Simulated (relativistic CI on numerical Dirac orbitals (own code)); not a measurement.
# Radial parameters of Pa27+

These numbers are calculated, not measured: Dirac-Coulomb-Breit CI, orbitals from a KLI potential per configuration, model QED (radiative potential, 1s self-energy scaled to tabulated hydrogen-like ionisation energies), unscaled Slater integrals (own radial code, finite nucleus).

Slater integrals F^k, G^k are unscaled and averaged over j, outside the closed core [Kr] 4d10; ζ comes from projecting the Hamiltonian with its Breit term on Σ l·s of the shell.

- 4f14 5s2 5p2: F^2(5p,5p) = 153740, ζ(5p) = 346720 cm⁻¹; <r>(5p) = 0.685, <r^2>(5p) = 0.5245 (bohr units).
- 4f14 5s 5p3: F^2(5p,5p) = 153780, G^1(5s,5p) = 197590, ζ(5p) = 345580 cm⁻¹; <r>(5s) = 0.6341, <r^2>(5s) = 0.4478, <r>(5p) = 0.6847, <r^2>(5p) = 0.5241 (bohr units).
- 4f14 5s2 5p 5d: ζ(5p) = 347560, F^2(5p,5d) = 144630, G^1(5p,5d) = 180090, G^3(5p,5d) = 115200, ζ(5d) = 37610 cm⁻¹; <r>(5p) = 0.6849, <r^2>(5p) = 0.5244, <r>(5d) = 0.7454, <r^2>(5d) = 0.6239 (bohr units).

Averages of the first 10 configurations, taken without configuration mixing, which lowers the lowest level and can move excited configurations by several eV; other configurations of the list can lie among them:

| Configuration | Parity | States | Average energy above the lowest level (eV) |
| --- | --- | --- | --- |
| 4f14 5s2 5p2 | even | 15 | 86.1 |
| 4f14 5s 5p3 | odd | 40 | 194.9 |
| 4f14 5s2 5p 5d | odd | 60 | 219.3 |
| 4f14 5p4 | even | 15 | 310.5 |
| 4f14 5s2 5d2 | even | 45 | 354.6 |
| 4f14 5s 5p2 5d | even | 300 | 325.3 |
| 4f14 5s2 5p 5f | even | 84 | 350.0 |
| 4f12 5s2 5p4 | even | 1365 | 551.0 |
| 4f14 5p2 5d2 | even | 675 | 567.7 |
| 4f13 5s2 5p3 | even | 280 | 312.5 |

Cost: the run behind this needed 1.6 s on one thread (processor not recorded).
